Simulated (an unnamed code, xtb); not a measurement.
Final energies of C3H9SeSi (drawn as C[Si](C)(C)[Se]), multiplicity 2 in kcal/mol relative to the start "reference geometry (rough xTB geometry)", each level at its own relaxed geometry (xtb for GFN2-xTB, else the unnamed code in def2-TZVP; the unnamed code runs unrestricted). A star marks a level that ends at another structure (bonds, symmetry or shape) than PBE0. A few starts can't show that the lowest structure is among them.

GFN2-xTB has no spin polarisation.

The structure taken as zero, at PBE0/def2-TZVP:

```xyz
14

C     -0.4862     1.6460    -0.4969
Si     0.0903     0.1072     0.3983
C      1.6315    -0.5963    -0.4069
C     -1.2802    -1.1662     0.4402
Se     0.7387     0.6357     2.5326
H     -0.7836     1.4015    -1.5216
H     -1.3471     2.0946     0.0044
H      0.3078     2.3944    -0.5369
H      1.9837    -1.4881     0.1150
H      1.4004    -0.8756    -1.4398
H      2.4416     0.1353    -0.4265
H     -1.5832    -1.4332    -0.5771
H     -2.1596    -0.7820     0.9624
H     -0.9539    -2.0734     0.9528
```
Charge 0, spin multiplicity 2.

Some of these ends are very flat (a mode under 20 cm⁻¹), so their symmetry is not resolved and earns no star.

```tsv
start	ends at PBE0 as	GFN2-xTB	PBE	PBE0
flat 2D drawing taken as the geometry	complex of C2H6SeSi + CH3 (closest contact H···H 2.7 Å) (Cs)	0.0*	42.9	45.5
reference geometry (rough xTB geometry)	same bonds (Cs)	0.0*	0.0	0.0
```

* both starts, GFN2-xTB: same bonds (C3v); the bonds of the zero, against which: nearly the same geometry.

flat 2D drawing taken as the geometry at PBE0: The run left the plane of its flat start without a push: numerical noise or an electronic solution of lower symmetry broke it.
flat 2D drawing taken as the geometry at PBE0: Which piece holds the spin is not read from the run.
flat 2D drawing taken as the geometry at PBE0: Distances between the pieces and their soft modes are only loosely converged.
